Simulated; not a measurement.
Gas-phase electronic energies from the program, PBE0-D4/def2-TZVP geometries. CCSD(T)/CBS is the MP2 limit (def2-TZVPP, def2-QZVPP) plus CCSD(T) − MP2 in def2-TZVPP, frozen cores. DFT in def2-TZVPP. B3LYP here is the variant with VWN-RPA as its local correlation; programs differ in this. HSE06 is defined as in plane-wave codes. def2 core potentials past Kr. For Sb outer-core shells are correlated without core-valence functions, which leaves a few kJ/mol of doubt a bond. One conformer a species, not always the lowest.

Reaction (ligand exchange at the Si–C bond): `N[SiH2]C[SiH3]` + `[OH][SbH2]` → `[SiH3][O][SbH2]` + `C[SiH2]N`

CCSD(T)/CBS gives -94.3 kJ/mol.

(1) Another level gave -92.3 kJ/mol. Which?
A. PBE-QIDH/def2-TZVPP
B. B3LYP-D4/def2-TZVPP
C. CAM-B3LYP/def2-TZVPP
D. HSE06-D4/def2-TZVPP

Largest T1 diagnostic among the species: 0.014.

Answers

(1) A. PBE-QIDH -92.3, HSE06-D4 -85.1, B3LYP-D4 -97.7, CAM-B3LYP -102.5 kJ/mol.

In def2-TZVPP, CCSD(T) changes the Hartree–Fock value by +23.5 kJ/mol (the triples alone add +3.2 kJ/mol) and MP2 changes it by +21.7 kJ/mol. Leaving LDA and LC-ωPBE aside and taking each functional with its dispersion term where it has one, the values, not all of them listed here, spread over 27.3 kJ/mol, from BHLYP-D4 to revPBE-D4. From PBE to PBE0 (25 % exact exchange), in def2-TZVPP and without D4, ΔE moves by −4.8 kJ/mol.

CCSD(T)/CBS has its own doubt, a few kJ/mol and more with outer-core shells, so smaller differences from it don't rank the levels.

Wall times of runs on species here (5 to 13 atoms): revPBE-D4/def2-TZVPP single point (4 runs), 1 to 2.1 s each; PBE0-D4/def2-TZVPP single point (4 runs), 1.1 to 2.8 s each; MP2/def2-QZVPP single point (4 runs), 4.6 to 21 s each; PBE0-D4/def2-TZVP vibrational analysis (4 runs), 27 s to 2.7 min each. They ran on 2 to 4 threads of various AMD EPYC and Arm Neoverse processors (where recorded). Some hosts were shared, and the program was a development build.
